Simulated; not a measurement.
Two structures of CH10OSi2, singlet, reached by relaxing down either side of one saddle point (PBE0-D4/def2-TZVP). Energies are electronic, without zero-point energy. Basis: def2-TZVPP and def2-QZVPP; cores frozen in the correlated methods. Extrapolation: Hartree–Fock as exp(−7.88 √X), correlation as X^−2.97. First:

Si1  (-0.993, -0.168, 1.679)
O2  (0.330, 0.226, 0.783)
C3  (1.471, -0.601, 0.732)
H4  (-0.618, -0.345, 3.110)
H5  (-1.951, 0.950, 1.528)
H6  (-1.599, -1.440, 1.198)
H7  (-0.352, -0.700, -1.978)
Si8  (-0.396, 0.765, -2.219)
H9  (2.213, -0.119, 0.094)
H10  (1.235, -1.584, 0.309)
H11  (1.906, -0.742, 1.728)
H12  (-1.455, 1.389, -1.389)
H13  (-0.716, 0.995, -3.654)
H14  (0.925, 1.371, -1.922)
(Å)

Second:

```json
{"atom": "Si1", "x (Å)": "-1.7358", "y (Å)": "0.0472", "z (Å)": "0.5773"}
{"atom": "O2", "x (Å)": "0.9898", "y (Å)": "-0.9663", "z (Å)": "-0.3221"}
{"atom": "C3", "x (Å)": "1.9963", "y (Å)": "-0.6661", "z (Å)": "0.6224"}
{"atom": "H4", "x (Å)": "-0.8593", "y (Å)": "0.1810", "z (Å)": "1.7724"}
{"atom": "H5", "x (Å)": "-3.0877", "y (Å)": "0.5457", "z (Å)": "0.9618"}
{"atom": "H6", "x (Å)": "-1.8795", "y (Å)": "-1.3983", "z (Å)": "0.2516"}
{"atom": "H7", "x (Å)": "0.7856", "y (Å)": "-1.9031", "z (Å)": "-0.2764"}
{"atom": "Si8", "x (Å)": "-0.8848", "y (Å)": "1.2495", "z (Å)": "-1.2430"}
{"atom": "H9", "x (Å)": "2.9314", "y (Å)": "-1.1926", "z (Å)": "0.4021"}
{"atom": "H10", "x (Å)": "1.6842", "y (Å)": "-0.9003", "z (Å)": "1.6461"}
{"atom": "H11", "x (Å)": "2.1815", "y (Å)": "0.4061", "z (Å)": "0.5572"}
{"atom": "H12", "x (Å)": "-1.7996", "y (Å)": "2.3765", "z (Å)": "-1.5853"}
{"atom": "H13", "x (Å)": "-0.7642", "y (Å)": "0.3843", "z (Å)": "-2.4445"}
{"atom": "H14", "x (Å)": "0.4420", "y (Å)": "1.8366", "z (Å)": "-0.9195"}
```

Task: Which bonds change from the first to the second?

Result: CH₆OSi ([CH3][O][SiH3]) + SiH₄ → Si₂H₆ ([SiH3][SiH3]) + CH₄O ([CH3][OH]); bonds formed: Si1–Si8, O2–H7; bonds broken: Si1–O2, H7–Si8.

Task: Give the saddle point's structure and its height above each. (To be estimated.)

Result: By the calculation: 2.585 eV above the first and 1.743 eV above the second (CCSD(T) at an estimated basis limit (MP2 extrapolated from triple and quadruple zeta, plus CCSD(T) − MP2 in triple zeta)).
```json
{"atom": "Si1", "x (Å)": "-0.8447", "y (Å)": "0.2430", "z (Å)": "0.9290"}
{"atom": "O2", "x (Å)": "0.9016", "y (Å)": "-0.0092", "z (Å)": "0.4538"}
{"atom": "C3", "x (Å)": "1.7009", "y (Å)": "-1.1313", "z (Å)": "0.8745"}
{"atom": "H4", "x (Å)": "-0.4649", "y (Å)": "0.0227", "z (Å)": "2.3651"}
{"atom": "H5", "x (Å)": "-1.5312", "y (Å)": "1.5606", "z (Å)": "0.9601"}
{"atom": "H6", "x (Å)": "-1.7134", "y (Å)": "-0.9059", "z (Å)": "0.5826"}
{"atom": "H7", "x (Å)": "0.6240", "y (Å)": "0.1290", "z (Å)": "-0.5638"}
{"atom": "Si8", "x (Å)": "-0.8858", "y (Å)": "0.9117", "z (Å)": "-1.7750"}
{"atom": "H9", "x (Å)": "2.7391", "y (Å)": "-0.9200", "z (Å)": "0.6282"}
{"atom": "H10", "x (Å)": "1.3633", "y (Å)": "-2.0398", "z (Å)": "0.3735"}
{"atom": "H11", "x (Å)": "1.5845", "y (Å)": "-1.2318", "z (Å)": "1.9518"}
{"atom": "H12", "x (Å)": "-2.3693", "y (Å)": "0.7088", "z (Å)": "-1.7602"}
{"atom": "H13", "x (Å)": "-0.4230", "y (Å)": "0.2789", "z (Å)": "-3.0575"}
{"atom": "H14", "x (Å)": "-0.6810", "y (Å)": "2.3835", "z (Å)": "-1.9619"}
```

T1 diagnostic: at most 0.013.

Labels in which every atom is bracketed show which atoms are joined, not bond orders.

For scale, one of the runs: CCSD(T)/def2-TZVPP, 286 basis functions, launched by `dft run in.yaml --threads 8 --pin off --events-out ev --progress --plain --max-ram 19148MiB`. The run took 110 s on 8 CPU threads of an Arm Neoverse V1 (shared host), with 8.3 GiB of host memory at its peak.
